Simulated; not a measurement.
Values are calculated unless marked as measured or tabulated.
Species: the holmium ion Ho7+. Configuration: [Kr] 4d10 4f9 5s2 5p3.

Code: a radial shooting solver on a logarithmic mesh with Libxc functionals. Model: scalar-relativistic Kohn-Sham, LB94 model potential, spin-polarised, spherical densities, finite nucleus; open shells are filled with parallel spins first (spin-orbit coupling, left out, can overturn this in heavy ions); Fermi nuclear charge, rms radius 5.2022 fm.

Energy parts (Ry):
part                   energy
kinetic            27327.2491
electron-nucleus  -61372.6044
Hartree             9375.2829
(The LB94 potential has no energy functional, so no total or exchange-correlation energy is given.)

Orbitals (lengths in bohr, moments of r in powers of bohr):
| orbital | occ. | eigenvalue (Ry) | <r^2> |
|---|---|---|---|
| 1s up | 1 | -4102.172 | 0.0005865 |
| 1s down | 1 | -4102.171 | 0.0005865 |
| 2s up | 1 | -694.6225 | 0.009135 |
| 2s down | 1 | -694.6145 | 0.009135 |
| 2p up | 3 | -616.8780 | 0.007407 |
| 2p down | 3 | -616.8616 | 0.007407 |
| 3s up | 1 | -162.5270 | 0.06018 |
| 3s down | 1 | -162.5171 | 0.06013 |
| 3p up | 3 | -138.7258 | 0.06044 |
| 3p down | 3 | -138.7109 | 0.06038 |
| 3d up | 5 | -108.4207 | 0.05045 |
| 3d down | 5 | -108.4110 | 0.05039 |
| 4s up | 1 | -39.06412 | 0.3028 |
| 4s down | 1 | -38.76939 | 0.3036 |
| 4p up | 3 | -31.24125 | 0.3419 |
| 4p down | 3 | -30.96141 | 0.3431 |
| 4d up | 5 | -20.64333 | 0.4038 |
| 4d down | 5 | -20.38665 | 0.4060 |
| 5s up | 1 | -11.66406 | 1.539 |
| 5s down | 1 | -11.48299 | 1.532 |
| 5p up | 3 | -9.51146 | 1.924 |
| 5p down | 0 | -9.31526 | 1.922 |
| 4f up | 7 | -8.95782 | 0.6164 |
| 4f down | 2 | -8.73681 | 0.6217 |

The highest occupied level is 4f down at -118.87 eV. The configuration is held as typed, so some empty levels lie below it. Summed over all electrons, <r^2> = 22.16 bohr^2, which gives a Langevin (diamagnetic) susceptibility term of -17.6 x 10^-6 cm^3/mol. The density falls to 0.001 e/bohr^3 at r = 2.65 bohr. The spin density at the nucleus is -5.287 e/bohr^3 (1s -2.021, 2s 2.931, 3s -4.125, 4s 5.357, 5s -7.429). Spin moment in Bohr magnetons: 8.

Timing: the run behind this took 0.24 s on one thread (processor not recorded).
